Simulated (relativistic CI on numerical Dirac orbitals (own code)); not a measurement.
## Line list: Electric-dipole lines, Bk⁸⁵⁺

These numbers are calculated, not measured: Dirac-Coulomb-Breit CI, separate exchange-only KLI orbitals for each configuration, a model potential for QED, unscaled Slater integrals (own radial code, finite nucleus).

Configuration list (outside the closed core [Ne]): 3s², 3s3p, 3p², 3s3d, 3d², 3p3d, 3p4s, 3s4s, 3d4s, 3s4p, 3s4d, 3s4f, 3s5s, 3s5p, 4s², 3s5d, 3s5f, 3s5g, 3s6s, 3s6p, 3s6d. Levels of other configurations are missing.

| λ vac (nm) | Lower | Upper | A (s⁻¹) | E lower (10³ cm⁻¹) | E upper (10³ cm⁻¹) |
| --- | --- | --- | --- | --- | --- |
| 0.15549 | 3s3p ³P°2 [5] | 3s5d ³D3 [66] | 2.06e+14 | 13074.8 | 77387.7 |
| 0.16659 | 3s3d ³D3 [12] | 3s5f ³F°4 [70] | 2.75e+14 | 17821.2 | 77849.1 |
| 0.17994 | 3s3p ³P°1 [3] | 3s4d ³D2 [45] | 2.61e+14 | 1983.5 | 57558.2 |
| 0.21992 | 3s3p ³P°2 [5] | 3s4d ³D3 [46] | 3.89e+14 | 13074.8 | 58546.5 |
| 0.22190 | 3s3p ¹P°1 [6] | 3s4d ¹D2 [47] | 3.47e+14 | 13501.4 | 58567.3 |
| 0.22829 | 3p² ¹D2 [7] | 3s4f ³F°3 [49] | 2.54e+14 | 15255.8 | 59059.8 |
| 0.22974 | 3s3d ³D1 [9] | 3s4f ³F°2 [48] | 7.00e+14 | 15500.0 | 59027.4 |
| 0.23085 | 3s3d ³D2 [10] | 3s4f ³F°3 [49] | 5.24e+14 | 15740.7 | 59059.8 |
| 0.24017 | 3s3d ³D3 [12] | 3s4f ³F°4 [50] | 7.96e+14 | 17821.2 | 59459.2 |
| 0.24088 | 3s3d ¹D2 [14] | 3s4f ¹F°3 [51] | 7.55e+14 | 18013.1 | 59527.8 |
| 0.26253 | 3s3p ³P°2 [5] | 3s4s ³S1 [36] | 1.83e+14 | 13074.8 | 51165.0 |
| 0.49803 | 3s4d ³D2 [45] | 3s5f ³F°3 [69] | 1.33e+14 | 57558.2 | 77637.2 |
| 0.49810 | 3s4d ³D1 [44] | 3s5f ³F°2 [68] | 1.20e+14 | 57550.0 | 77626.1 |
| 0.51800 | 3s4d ¹D2 [47] | 3s5f ¹F°3 [71] | 1.35e+14 | 58567.3 | 77872.4 |
| 0.51806 | 3s4d ³D3 [46] | 3s5f ³F°4 [70] | 1.42e+14 | 58546.5 | 77849.1 |
| 0.52921 | 3s4f ³F°2 [48] | 3s5g ³G3 [72] | 2.21e+14 | 59027.4 | 77923.5 |
| 0.53006 | 3s4f ³F°3 [49] | 3s5g ³G4 [73] | 2.29e+14 | 59059.8 | 77925.7 |
| 0.53786 | 3s4f ³F°4 [50] | 3s5g ³G5 [74] | 2.35e+14 | 59459.2 | 78051.5 |
| 0.53957 | 3s4f ¹F°3 [51] | 3s5g ¹G4 [75] | 2.27e+14 | 59527.8 | 78061.1 |
| 0.72678 | 3p3d ³F°2 [11] | 3d² ³F2 [24] | 2.08e+13 | 17406.9 | 31166.2 |
| 0.72689 | 3s3p ³P°1 [3] | 3s3d ³D2 [10] | 4.45e+13 | 1983.5 | 15740.7 |
| 0.73410 | 3s3p ³P°2 [5] | 3p² ³P2 [17] | 2.74e+13 | 13074.8 | 26697.0 |
| 0.73477 | 3p² ¹D2 [7] | 3p3d ³D°2 [19] | 2.25e+13 | 15255.8 | 28865.4 |
| 0.73486 | 3p² ³P0 [4] | 3p3d ³D°1 [13] | 2.72e+13 | 4233.0 | 17841.0 |
| 0.73582 | 3p3d ³F°3 [16] | 3d² ¹G4 [31] | 1.87e+13 | 20013.8 | 33603.9 |
| 0.73727 | 3s3d ³D3 [12] | 3p3d ³D°3 [26] | 1.52e+13 | 17821.2 | 31384.6 |
| 0.74066 | 3s² ¹S0 [1] | 3s3p ¹P°1 [6] | 3.69e+13 | 0.0 | 13501.4 |
| 0.75550 | 3s3d ³D3 [12] | 3p3d ³F°4 [23] | 2.56e+13 | 17821.2 | 31057.3 |
| 0.75571 | 3s3d ³D2 [10] | 3p3d ³F°3 [20] | 4.38e+13 | 15740.7 | 28973.3 |
| 0.75783 | 3s3p ¹P°1 [6] | 3p² ³P2 [17] | 2.66e+13 | 13501.4 | 26697.0 |

Terms are leading LS components. Brackets give the number of a level in order of energy, since labels repeat. The list gives strong lines, with weight on those to low levels, without lines whose two gauges differ by over a factor of 2.5. Levels whose partners in the same complex of configurations lie outside the list can be far off, and so can their lines. Rates are taken at the computed energies, electric ones in the length gauge.

At this charge energies of transitions that change n are usually good to better than 1 %, and those within a shell (Δn = 0) to a few per cent.

**Question.** From the table, what is the radiative lifetime of 3s5f ³F°4?

**Answer.** The listed rates from this level add up to about 4.16e+14 s⁻¹, 100 % of its decay; with all channels τ = 2.40e-15 s.

LS names give the leading component of a level, which can be under half, so a name can repeat, a term be missing and a line seem to break the LS rules.

Run time: the calculation behind this needed 1.2 s on one thread (processor not recorded).
